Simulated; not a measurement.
All-electron atom: Ba3+ in [Kr] 4d10 5s2 5p3 6p2 (not the ground configuration).

Method: scalar-relativistic Kohn-Sham, PBEsol, spin-polarised, spherical densities, finite nucleus; open shells are filled with parallel spins first (spin-orbit coupling, left out, can overturn this in heavy ions); Fermi nuclear charge, rms radius 4.8378 fm; computed with a radial shooting solver on a logarithmic mesh with Libxc functionals.

Energy parts (hartree):
part                       energy
total                  -8128.1193
kinetic                 8579.5335
electron-nucleus      -19598.4023
Hartree                 3083.7993
exchange-correlation    -193.0499

Orbitals (lengths in bohr, moments of r in powers of bohr; r(90%) holds 90 % of the orbital's charge):
orbital,occ.,eigenvalue (hartree),r(90%),<1/r>
1s up,1,-1369.962,0.0461,60.67
1s down,1,-1369.954,0.0461,60.67
2s up,1,-217.7593,0.170,13.95
2s down,1,-217.7547,0.170,13.95
2p up,3,-195.4614,0.157,13.27
2p down,3,-195.4540,0.157,13.27
3s up,1,-47.08214,0.429,5.041
3s down,1,-47.07465,0.429,5.041
3p up,3,-39.93232,0.435,4.783
3p down,3,-39.92389,0.435,4.783
3d up,5,-29.53644,0.418,4.534
3d down,5,-29.52839,0.417,4.535
4s up,1,-10.35997,0.968,2.086
4s down,1,-10.34369,0.968,2.086
4p up,3,-8.05027,1.04,1.922
4p down,3,-8.03285,1.04,1.923
4d up,5,-4.69495,1.20,1.659
4d down,5,-4.67051,1.19,1.665
5s up,1,-2.53514,2.21,0.8489
5s down,1,-2.41064,2.21,0.8559
5p up,3,-1.92277,2.50,0.7491
5p down,0,-1.79438,2.53,0.7483
5d up,0,-1.10618,3.32,0.5738
5d down,0,-0.99248,3.36,0.5608
6s up,0,-0.91680,4.60,0.3908
6p up,2,-0.74024,5.18,0.3456
7p up,0,-0.36137,9.10,0.1983

The highest occupied level is 6p up at -20.143 eV. The configuration is held as typed, so some empty levels lie below it. The density falls to 0.001 e/bohr^3 at r = 5.03 bohr.

Run on one thread of a shared host, so times are rough (Arm Neoverse V2): 0.23 s of CPU time, 0.23 s wall, 14 iterations on 2297 mesh points.
